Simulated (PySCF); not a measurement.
CH₇AlSi, singlet, at a GFN2-xTB geometry (such geometries of metal compounds can be far from the true shape).

The PySCF input:
```python
from pyscf import gto, scf, dft
from pyscf.prop import polarizability

mol = gto.Mole()
mol.atom = '''
    Al   -0.52762102    0.18455813   -0.56967117
    H    -1.67561987   -0.51044926   -1.39010234
    C    -0.30816418    2.09688296   -1.07942008
    H     0.66079778    2.34035447   -1.53534615
    H    -0.43596893    2.80916986   -0.25332080
    H    -1.07264723    2.35236674   -1.82825109
    Si    0.61038719   -1.22783734    1.03844196
    H     0.58848911   -0.73296185    2.43537053
    H     2.05193696   -1.45536289    0.78157265
    H     0.04564996   -2.59394762    1.13413552
'''
mol.basis = '6-31g*'
mol.verbose = 4
mol.build()

mf = dft.RKS(mol)
mf.xc = 'pbe'
mf.kernel()
alpha = mf.Polarizability().polarizability()[2, 2]
print('alpha_zz =', alpha)
```

Problem. What number of basis functions does PySCF with PBE/6-31G*, polarisability give?

Solution. 64

Problem. Predict the Mulliken (on the basis functions themselves) charges in atom order from PBE/6-31G*, polarisability.

Solution. Al1 0.42, H2 -0.07, C3 -0.74, H4 0.18, H5 0.18, H6 0.20, Si7 -0.12, H8 -0.02, H9 -0.02, H10 -0.02

Problem. What total energy does PBE/6-31G*, polarisability give?

Solution. -573.814880 Ha

Problem. Predict the nuclear repulsion energy from PBE/6-31G*, polarisability.

Solution. 127.0325 Eh

Problem. Predict the polarisability along z from PBE/6-31G*, polarisability.

Solution. 62.7 bohr³

Problem. What dipole moment does PBE/6-31G*, polarisability give?

Solution. 1.30 D
